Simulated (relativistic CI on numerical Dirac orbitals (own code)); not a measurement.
Inner-shell lines of Es⁹⁶⁺

These numbers are calculated, not measured: Dirac-Coulomb-Breit CI, orbitals from a KLI potential per configuration, model QED (radiative potential, 1s self-energy scaled to tabulated hydrogen-like ionisation energies), valence Slater integrals scaled by 0.85 (own radial code, finite nucleus).

CI space: 1s2 2s, 1s 2s 2p, 1s 2s 3p, 1s 2p2, 1s 2p 3p, 1s2 2p. Levels of other configurations are missing.

The table holds the strongest lines. The upper levels have an inner-shell vacancy. Auger decay, open to those above the ionisation limit, is not computed, and radiative decays to configurations outside the model are missing too. Absolute energies can be off by a few tenths of a per cent, and at this charge the scaling can make term splittings too narrow, so close lines can change order. LS names give the leading component, which can be well under half, for lower levels too. Brackets number the levels in order of energy.

| E (eV) | Upper | Lower | A (s⁻¹) | gA (s⁻¹) |
| --- | --- | --- | --- | --- |
| 113951.3 | 1s 2s 2p 4P°_3/2 [4] | 1s2 2s 2S_1/2 [1] | 4.00e+16 | 1.60e+17 |
| 113998.5 | 1s 2p2 4P_1/2 [7] | 1s2 2p 2P°_1/2 [2] | 6.21e+16 | 1.24e+17 |
| 114019.3 | 1s 2s 2p 4P°_1/2 [5] | 1s2 2s 2S_1/2 [1] | 2.28e+16 | 4.55e+16 |
| 114061.8 | 1s 2p2 2D_5/2 [11] | 1s2 2p 2P°_3/2 [3] | 4.10e+16 | 2.46e+17 |
| 114086.9 | 1s 2p2 4P_3/2 [12] | 1s2 2p 2P°_3/2 [3] | 3.99e+16 | 1.60e+17 |
| 114113.9 | 1s 2p2 2P_1/2 [13] | 1s2 2p 2P°_3/2 [3] | 4.14e+16 | 8.29e+16 |
| 120120.2 | 1s 2p2 4P_3/2 [12] | 1s2 2p 2P°_1/2 [2] | 2.71e+16 | 1.08e+17 |
| 120147.2 | 1s 2p2 2P_1/2 [13] | 1s2 2p 2P°_1/2 [2] | 6.61e+16 | 1.32e+17 |
| 120253.5 | 1s 2s 2p 2P°_3/2 [9] | 1s2 2s 2S_1/2 [1] | 4.79e+16 | 1.91e+17 |
| 120281.9 | 1s 2p2 2D_3/2 [15] | 1s2 2p 2P°_1/2 [2] | 3.89e+16 | 1.56e+17 |
| 120321.3 | 1s 2p2 4P_5/2 [16] | 1s2 2p 2P°_3/2 [3] | 1.67e+16 | 1.00e+17 |
| 120324.5 | 1s 2s 2p 2P°_1/2 [10] | 1s2 2s 2S_1/2 [1] | 6.35e+16 | 1.27e+17 |
| 120397.7 | 1s 2p2 2P_3/2 [17] | 1s2 2p 2P°_3/2 [3] | 9.91e+16 | 3.96e+17 |
| 120442.8 | 1s 2p2 2S_1/2 [18] | 1s2 2p 2P°_3/2 [3] | 4.97e+16 | 9.95e+16 |
| 120502.3 | 1s 2s 2p 2P°_3/2 [14] | 1s2 2s 2S_1/2 [1] | 1.81e+16 | 7.24e+16 |
| 136846.0 | 1s 2p 3p 2D_5/2 [33] | 1s2 2p 2P°_3/2 [3] | 8.40e+15 | 5.04e+16 |
| 138451.3 | 1s 2p 3p 2D_3/2 [29] | 1s2 2p 2P°_1/2 [2] | 1.08e+16 | 4.30e+16 |
| 138619.8 | 1s 2s 3p 2P°_3/2 [26] | 1s2 2s 2S_1/2 [1] | 1.15e+16 | 4.58e+16 |
| 138720.0 | 1s 2p 3p 4P_5/2 [39] | 1s2 2p 2P°_3/2 [3] | 1.08e+16 | 6.47e+16 |
| 138753.2 | 1s 2p 3p 2D_5/2 [41] | 1s2 2p 2P°_3/2 [3] | 7.96e+15 | 4.77e+16 |

The run behind this took 0.47 s of wall time on one thread (processor not recorded).
